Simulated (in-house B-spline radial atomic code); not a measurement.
# Binding energies in Lr3+

NIST's tabulated ground configuration is [Rn] 5f14; each binding energy is the energy of the ion with one electron taken from that subshell, relaxed, less that of the parent. All numbers are computed (Dirac-Hartree-Fock, average of configuration; Fermi nucleus of rms radius 5.94651 fm) with a B-spline radial code for spherical atoms, not measured. Energies include first-order Breit, QED and recoil terms.

| subshell | X-ray name | binding energy (eV) | -ε (eV) | relaxation (eV) |
| --- | --- | --- | --- | --- |
| 1s | K | 152989 | 154212.2 | 118.4 |
| 2s | L1 | 30124.2 | 30359.8 | 71.4 |
| 2p1/2 | L2 | 29135.1 | 29381.1 | 78.2 |
| 2p3/2 | L3 | 22390.1 | 22544.9 | 69.3 |
| 3s | M1 | 7966.7 | 8044.7 | 42.0 |
| 3p1/2 | M2 | 7513.7 | 7593.6 | 44.0 |
| 3p3/2 | M3 | 5902.4 | 5959.2 | 39.0 |
| 3d3/2 | M4 | 5210.5 | 5266.8 | 43.3 |
| 3d5/2 | M5 | 4911.6 | 4962.4 | 41.8 |
| 4s | N1 | 2217.2 | 2248.0 | 21.4 |
| 4p3/2 | N3 | 1558.1 | 1581.1 | 19.1 |
| 4d3/2 | N4 | 1227.2 | 1249.2 | 19.7 |
| 4d5/2 | N5 | 1149.3 | 1169.5 | 18.9 |
| 4f5/2 | N6 | 712.2 | 732.5 | 20.3 |
| 4f7/2 | N7 | 690.8 | 710.3 | 19.9 |
| 5s | O1 | 551.8 | 563.8 | 9.6 |
| 5p1/2 | O2 | 461.3 | 472.7 | 9.2 |
| 5p3/2 | O3 | 345 | 353.3 | 7.5 |
| 5d3/2 | O4 | 211.7 | 218.6 | 6.6 |
| 5d5/2 | O5 | 194.4 | 200.6 | 6.1 |
| 6s | P1 | 106.7 | 109.0 | 1.8 |
| 6p1/2 | P2 | 76.61 | 78.50 | 1.53 |
| 6p3/2 | P3 | 56.7 | 57.66 | 0.86 |
| 5f5/2 | - | 44.19 | 47.88 | 3.82 |
| 5f7/2 | - | 41.62 | 44.98 | 3.55 |

Relaxation = -ε minus the binding energy without Breit, QED and recoil terms.

Emission lines follow as differences of binding energies, with λ = 12398.42 eV·Å / E:

| line | holes | energy (eV) | wavelength (Å) |
| --- | --- | --- | --- |
| K-L3 | 1s → 2p3/2 | 130599.2 | 0.094935 |
| K-L2 | 1s → 2p1/2 | 123854.2 | 0.1001 |
| K-M3 | 1s → 3p3/2 | 147086.9 | 0.084293 |
| L3-M5 | 2p3/2 → 3d5/2 | 17478.5 | 0.70935 |
| L2-M4 | 2p1/2 → 3d3/2 | 23924.6 | 0.51823 |
| L1-M3 | 2s → 3p3/2 | 24221.8 | 0.51187 |
| L3-M1 | 2p3/2 → 3s | 14423.4 | 0.8596 |
| L2-N4 | 2p1/2 → 4d3/2 | 27907.9 | 0.44426 |
| M5-N7 | 3d5/2 → 4f7/2 | 4220.8 | 2.9375 |
| M4-N6 | 3d3/2 → 4f5/2 | 4498.3 | 2.7562 |

(1) What screening constant σ does Moseley's law, E = (3/4)·13.6057 eV·(Z - σ)², need for K-L3?

Moseley's non-relativistic formula needs a falling, then negative, screening constant for heavy elements, because relativity binds the 1s electron more strongly than the formula allows.

(2) What does it cost to remove both a 4s and a 4f5/2 electron?

(3) What does it cost to remove both a 3p3/2 and a 4s electron?

(4) What does it cost to remove both a 2p3/2 and a 6s electron?

Results:

(1) σ = -10.13.

(2) 2975 eV, which is 45.62 eV more than the two single binding energies together.

(3) 8176.7 eV, which is 57.05 eV more than the two single binding energies together.

(4) 22515 eV, which is 18.43 eV more than the two single binding energies together.

Time and hardware: 40 timed runs behind this needed 1.6 to 2.1 s of wall time each (median 1.8 s), on one thread (processor not recorded).
